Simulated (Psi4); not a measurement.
Torsional profile of C2H4N2Si2, SMILES N#C[SiH2][SiH2]C#N. Scanned: dihedral C2–Si3–Si4–C5; all other coordinates were relaxed at B3LYP-D3(BJ)/def2-SVP. Points at φ and −φ are mirror images. Heavy atoms are numbered in the order of the SMILES N#C[SiH2][SiH2]C#N, hydrogens after them in the order of the atoms that carry them; the mirror image has the same energies with the sign of each dihedral reversed.

Levels: B3LYP-D3(BJ)/def2-TZVP // B3LYP-D3(BJ)/def2-SVP (Psi4); MP2/cc-pVTZ = DF-MP2 (frozen core)/cc-pVTZ // B3LYP-D3(BJ)/def2-SVP (Psi4 1.11).

Energies relative to the lowest point of each profile, in kJ/mol:

```json
[
 {"φ / °": "-150", "B3LYP-D3(BJ)/def2-TZVP": "2.24"},
 {"φ / °": "-120", "B3LYP-D3(BJ)/def2-TZVP": "4.88"},
 {"φ / °": "-90", "B3LYP-D3(BJ)/def2-TZVP": "3.44"},
 {"φ / °": "-60", "B3LYP-D3(BJ)/def2-TZVP": "2.62"},
 {"φ / °": "-30", "B3LYP-D3(BJ)/def2-TZVP": "6.20"},
 {"φ / °": "0", "B3LYP-D3(BJ)/def2-TZVP": "8.98"},
 {"φ / °": "30", "B3LYP-D3(BJ)/def2-TZVP": "6.20"},
 {"φ / °": "60", "B3LYP-D3(BJ)/def2-TZVP": "2.62"},
 {"φ / °": "90", "B3LYP-D3(BJ)/def2-TZVP": "3.44"},
 {"φ / °": "120", "B3LYP-D3(BJ)/def2-TZVP": "4.88"},
 {"φ / °": "150", "B3LYP-D3(BJ)/def2-TZVP": "2.24"},
 {"φ / °": "180", "B3LYP-D3(BJ)/def2-TZVP": "0.00"}
]
```

Estimate the MP2/cc-pVTZ values at these points.

-150: 2.34; -120: 4.99; -90: 3.28; -60: 1.98; -30: 5.28; 0: 8.04; 30: 5.28; 60: 1.98; 90: 3.28; 120: 4.99; 150: 2.34; 180: 0.00 (kJ/mol).
